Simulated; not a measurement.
[Os(CN)6]4- (OsC6N6⁴⁻). The state is a singlet with charge -4. Geometry PBE-D4/def2-SVP; atoms count from 1.

Cartesian coordinates in Å:
```
Os 0.000 0.000 0.000
C -1.161 -1.747 0.081
N -1.824 -2.743 0.127
C 1.161 1.747 -0.081
N 1.824 2.743 -0.127
C -1.746 1.164 0.060
N -2.742 1.827 0.095
C 1.746 -1.164 -0.060
N 2.742 -1.827 -0.095
C -0.095 -0.034 -2.097
N -0.149 -0.053 -3.293
C 0.095 0.034 2.097
N 0.149 0.053 3.293
```

In the def2 sets Os takes a core potential; there is no spin–orbit coupling. A multiply charged anion in the gas phase is held together partly by the finite basis. A triplet lies near this restricted singlet, and broken spin symmetry wasn't tried. The highest occupied level of the charge -4 singlet lies above zero (up to 8.36 eV). The electron is either unbound and held by the finite basis, or the level is raised by self-interaction error. At PBE0-D4/def2-TZVPD a triplet of charge -4 lies 2.36 eV below the restricted singlet, each at its own geometry.

Q: Estimate the Mulliken populations from the PBE0/def2-TZVPD orbitals of the program.

A: 
| atom | charge (e) | d electrons |
| --- | --- | --- |
| Os1 | 1.84 | 6.05 |
| C2 | 0.08 | – |
| N3 | -1.05 | – |
| C4 | 0.08 | – |
| N5 | -1.05 | – |
| C6 | 0.08 | – |
| N7 | -1.05 | – |
| C8 | 0.08 | – |
| N9 | -1.05 | – |
| C10 | 0.08 | – |
| N11 | -1.05 | – |
| C12 | 0.08 | – |
| N13 | -1.05 | – |
Mulliken values depend strongly on the basis. With diffuse functions, as here, like atoms can get unlike values, and bond orders can come out too low or too high.

Q: And the Mayer bond orders between heavy atoms (over 0.3)?

A: Os1–C2 0.46 (2.10 Å); Os1–C4 0.46 (2.10 Å); Os1–C6 0.46 (2.10 Å); Os1–C8 0.46 (2.10 Å); Os1–C10 0.46 (2.10 Å); Os1–C12 0.46 (2.10 Å); C2–N3 0.94 (1.20 Å); C4–N5 0.94 (1.20 Å); C6–N7 0.94 (1.20 Å); C8–N9 0.94 (1.20 Å); C10–N11 0.94 (1.20 Å); C12–N13 0.94 (1.20 Å).
